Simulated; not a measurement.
`[SiH3][SiH]1OC[SiH2]1` + HBr → `[SiH3]Br` + `C1O[SiH2][SiH2]1` at 400 K and 1 bar (cleavage of the Si–Si bond).

Computed with an electronic-structure code on PBE0-D4/def2-TZVP structures; ΔE is electronic, products minus reactants. CCSD(T)/CBS adds triple-zeta CCSD(T) − MP2 to the extrapolated MP2 energy (def2 sets, frozen cores). For Br outer-core shells are correlated without core-valence functions, which leaves a few kJ/mol of doubt a bond. Scalar relativity is left out up to krypton.

```
                species  CCSD(T)/CBS energy (Eh)  H − E (kJ/mol)  S (J/(mol·K))
`[SiH3][SiH]1OC[SiH2]1`               -985.26385           256.2          423.5
                    HBr              -2573.91920            27.6          207.2
             `[SiH3]Br`              -2864.23411            85.1          279.6
     `C1O[SiH2][SiH2]1`               -694.98293           200.2          346.4
```

H − E and S are ideal-gas, rigid-rotor, harmonic terms from PBE0-D4/def2-TZVP, for one conformer and one mirror image of each species. 1 Eh = 2625.50 kJ/mol, R = 8.31446 J/(mol·K).

Question: By hand: ΔE, ΔH, ΔS and ΔG.

Answer: ΔE = (-2864.23411) + (-694.98293) − (-985.26385) − (-2573.91920) = -0.03399 Eh = -89.2 kJ/mol. Δ(H − E) = 85.1 + 200.2 − 256.2 − 27.6 = 1.5, so ΔH = -87.7 kJ/mol. ΔS = 279.6 + 346.4 − 423.5 − 207.2 = -4.7 J/(mol·K). ΔG = -87.7 − 400 × (-4.7)/1000 = -85.8 kJ/mol.

Question: By hand: the equilibrium constant, and the temperature at which ΔG would vanish if ΔH and ΔS stayed fixed.

Answer: log₁₀ K = −ΔG/(RT ln 10) = 11.2. ΔG = 0 at ΔH/ΔS = 18660 K, far beyond where these terms or the molecules hold.

The number of gas molecules stays the same, so ΔS is small and ΔH decides. A doubt of 5 kJ/mol in ΔE shifts log₁₀ K by 0.7 here. Other conformers and mirror images would add mixing entropy, several J/(mol·K) or more a flexible species. Modes under 60 cm⁻¹, often nearly free rotors, make the harmonic entropy too high. These are equilibria of isolated gas molecules and say nothing of rates. Largest T1 diagnostic: 0.014 (customary marks: 0.02 for closed shells, 0.045 for open ones).

Wall-clock times of runs on species here (2 to 13 atoms): PBE0-D4/def2-TZVP relaxation (4 runs), 2.5 to 49 s each; PBE0-D4/def2-TZVP vibrational analysis (4 runs), 3.5 s to 3.1 min each. They ran on 2 to 4 threads of AMD EPYC 7R13 or Arm Neoverse V1 (where recorded). Some hosts were shared, and the program was a development build.
